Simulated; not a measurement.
Values are calculated unless marked as measured or tabulated.
At69+, configuration [Ne] 3s2 3p4.

Level of theory: Dirac Kohn-Sham, relativistic LDA (MacDonald-Vosko exchange, VWN5 correlation), spin-unpolarised, spherical densities, finite nucleus; open shells fill j = l - 1/2 first; Fermi nuclear charge, rms radius 5.5391 fm (a radial shooting solver on a logarithmic mesh with Libxc functionals).

Energy parts (hartree):
part                       energy
total                 -17117.0912
kinetic                20929.9591
electron-nucleus      -39456.7092
Hartree                 1554.7426
exchange-correlation    -145.0837

Orbitals (lengths in bohr, moments of r in powers of bohr; <r^-3> diverges for s and p1/2):
| orbital | occ. | eigenvalue (hartree) | <1/r> | <r^-3> | small-component weight |
|---|---|---|---|---|---|
| 1s1/2 | 2 | -3708.075 | 106.6 | - | 1.05e-01 |
| 2s1/2 | 2 | -843.5241 | 26.81 | - | 2.49e-02 |
| 2p1/2 | 2 | -822.4411 | 26.71 | - | 2.49e-02 |
| 2p3/2 | 4 | -726.4026 | 20.95 | 26920 | 2.18e-02 |
| 3s1/2 | 2 | -336.7519 | 10.62 | - | 9.73e-03 |
| 3p1/2 | 2 | -328.9177 | 10.54 | - | 9.65e-03 |
| 3p3/2 | 2 | -303.2198 | 8.958 | 7757 | 8.83e-03 |

The highest occupied level is 3p3/2 at -8251.0 eV. Summed over all electrons, <r^2> = 0.1965 bohr^2, which gives a Langevin (diamagnetic) susceptibility term of -0.156 x 10^-6 cm^3/mol. For comparison, the ionisation energy in NIST's Atomic Spectra Database is 8330 eV (theoretical). In exact Kohn-Sham theory the highest level is minus the ionisation energy, but local and semilocal functionals leave it too shallow, through self-interaction and a potential that decays too fast; potentials with the right tail come closer. The electron density at the nucleus is 3.439e+06 e/bohr^3.

Beside tabulated values, note that spin-unpolarised runs miss the spin-polarisation part of the exchange energy of open shells.

The calculation behind this took 0.04 s of wall time on one thread (processor not recorded).
